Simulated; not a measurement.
Start from `F[SiH]([SiH3])O[SiH3]` and change one atom or group to get `F[SiH](F)[SiH3]`.

PBE0-D4/def2-TZVP geometries, multiplicity 1. Each molecule was computed in one conformer, which needn't be the lowest.

```
                                      property  `F[SiH]([SiH3])O[SiH3]`
         HOMO–LUMO gap (B3LYP/def2-TZVPP) / eV                     7.30
            HOMO energy (PBE0/def2-TZVPP) / eV                    -8.12
zero-point energy (PBE0-D4/def2-TZVP) / kJ/mol                    175.4
           HOMO–LUMO gap (PBE/def2-TZVPP) / eV                     5.59
            LUMO energy (PBE0/def2-TZVPP) / eV                    -0.45
size of the dipole moment (PBE/def2-TZVPP) / D                     1.15
```

Question: Give the same properties after the change, and the shifts. (Estimate.)

Answer: Computed: 
```tsv
property	`F[SiH](F)[SiH3]`	shift
HOMO–LUMO gap (B3LYP/def2-TZVPP) / eV	7.80	0.50
HOMO energy (PBE0/def2-TZVPP) / eV	-8.59	-0.47
zero-point energy (PBE0-D4/def2-TZVP) / kJ/mol	103.6	-71.8
HOMO–LUMO gap (PBE/def2-TZVPP) / eV	6.05	0.46
LUMO energy (PBE0/def2-TZVPP) / eV	-0.43	0.02
size of the dipole moment (PBE/def2-TZVPP) / D	1.53	0.38
```

The zero-point energy changes by -71.8 kJ/mol with -12 modes. Dipoles are sizes alone; their direction can turn.

B3LYP here is the variant with VWN-RPA as its local correlation; programs differ in this.

Wall times of runs on species here (8 to 12 atoms): PBE0-D4/def2-TZVPP single point (2 runs), 3.2 to 4.3 s each; PBE0-D4/def2-TZVP relaxation (2 runs), 22 to 78 s each; PBE0-D4/def2-TZVP vibrational analysis (2 runs), 1.9 to 3.5 min each. They ran on 2 to 4 threads of Arm Neoverse V1 (where recorded). Some hosts were shared with other jobs. The program was a development build.
